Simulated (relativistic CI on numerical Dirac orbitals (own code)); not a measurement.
## Bh: q coefficients and field-shift factors

These numbers are calculated, not measured: Dirac-Coulomb-Breit CI, separate exchange-only KLI orbitals for each configuration, valence Slater integrals scaled by 0.85, P86 correlation energy added to each configuration, derivatives by finite differences, QED left out (own radial code, finite nucleus).

Configuration list (outside the closed core [Rn] 5f14): 6d⁵7s², 6d⁶7s, 6d⁷, 6d⁵7s7p, 6d⁴7s²8s. Double excitations out of closed p, d and f shells are left out; levels of such configurations are missing from the list, as are those of other unlisted configurations, and high levels can miss mixing partners.

With x = (α/α₀)² − 1 an excitation energy changes as ω = ω₀ + qx; K = 2q/ω₀ is the relative enhancement. Terms are leading LS components, so labels can repeat. The field-shift factor is F = δν/δ⟨r²⟩ for the transition from the lowest level.

Lowest level 6d⁵7s² ⁶S5/2.

```tsv
Level	ω₀ (cm⁻¹)	q (cm⁻¹)	K	F (GHz/fm²)
6d⁵7s² ²F5/2	8649.3	-751.3	-0.174	-2.31
6d⁵7s² ⁴P3/2	12187.5	2415	0.396	-5.6
6d⁵7s² ⁴G7/2	13448.8	-303.9	-0.0452	10.2
6d⁵7s7p ⁸P°5/2	13618.1	20110	2.95	-279
6d⁵7s² ⁴G5/2	14396.1	2951	0.41	6.83
6d⁵7s² ⁴P1/2	14520.6	4033	0.555	-3.36
6d⁵7s² ⁴G11/2	15291.7	-389.7	-0.051	17.3
6d⁵7s² ⁴G9/2	15961.9	604.4	0.0757	15.8
6d⁵7s² ⁴D7/2	18272.9	3646	0.399	3.28
6d⁵7s7p ⁸P°7/2	18723.0	30410	3.25	-299
6d⁵7s² ²D5/2	19528.0	3593	0.368	11.2
6d⁶7s ⁶D9/2	20352.1	55310	5.44	-320
6d⁵7s² ²F7/2	20527.3	5008	0.488	4.34
6d⁵7s² ⁴D1/2	21333.5	5515	0.517	23.9
6d⁵7s² ⁴P3/2	22062.4	11390	1.03	-15.2
6d⁵7s² ²D3/2	22487.6	3869	0.344	14.8
6d⁵7s² ²I11/2	23432.8	813.9	0.0695	36.3
6d⁵7s² ²G9/2	23483.3	17090	1.46	-65.3
6d⁵7s² ²F5/2	23684.4	23320	1.97	-101
6d⁶7s ⁶D7/2	24746.7	65740	5.31	-359
6d⁶7s ⁶D5/2	26326.5	36100	2.74	-173
6d⁵7s² ²I13/2	26599.7	38.7	0.00291	50.3
6d⁵7s7p ⁸P°9/2	26633.2	48000	3.6	-320
```

For a near-neutral ion this model can misplace configurations by up to about 10,000 cm⁻¹ (more where the count of f electrons changes) and terms by 10 to 25 % of their spread. Rates follow the energies as ν³ (E1, M1) or ν⁵ (E2), so they and the lifetimes can be off by large factors. The fine structure of a lone outer electron comes out too small, for d and f at times inverted, and misplaced configurations move strength between like terms.
